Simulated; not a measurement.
Reactions of `N=C([SiH3])BO`.

Calculated with an electronic-structure code (gas phase, PBE0-D4/def2-TZVP geometries, no zero-point term in ΔE). CCSD(T)/CBS adds triple-zeta CCSD(T) − MP2 to the extrapolated MP2 energy (def2 sets, frozen cores). This one scheme is used for every species. DFT in def2-TZVPP. B3LYP here is the variant with VWN-RPA as its local correlation; programs differ in this. One conformer a species, not always the lowest.

```csv
reaction,B3LYP-D4 (kJ/mol),CCSD(T)/CBS(def2) (kJ/mol)
`N=C([SiH3])BO` → `B/N=C(/O)[SiH3]`,29,49
`N=C([SiH3])BO` + `[NH2][AlH2]` → `NBO` + `N=[C]([AlH2])[SiH3]`,1,4
`N=C([SiH3])BO` + H₂ → `N=CBO` + SiH₄,-43,-43
`N=C([SiH3])BO` + CH₃SH → `CSC(=N)BO` + SiH₄,-25,-19
`N=C([SiH3])BO` + HCl → `N=C([SiH3])Cl` + `BO`,23,32
`N=C([SiH3])BO` + `BS[SiH3]` → `OB[SiH3]` + `BSC(=N)[SiH3]`,91,98
`N=C([SiH3])BO` + H₂S → `N=C([SiH3])S` + `BO`,20,26
`N=C([SiH3])BO` + `N[SiH2]S` → `N[SiH2]S[SiH3]` + `N=CBO`,-83,-87
`N=C([SiH3])BO` + `F[SiH](F)Cl` → `OB[Si](F)(F)Cl` + `N=C[SiH3]`,30,36
`N=C([SiH3])BO` + `F[SiH2]N[SiH3]` → `F[SiH2]N([SiH3])[SiH3]` + `N=CBO`,-73,-76
```

Largest T1 diagnostic: 0.015, for `B/N=C(/O)[SiH3]`.

Wall-clock times of runs on species here: PBE0-D4/def2-TZVP vibrational analysis (23 runs), 0.15 s to 4.1 min each. They ran on 2 to 4 threads of various AMD EPYC, Arm Neoverse and Intel Xeon processors (where recorded), plus one NVIDIA H100 GPU for one of the runs. Some shared hosts and GPUs; development build.
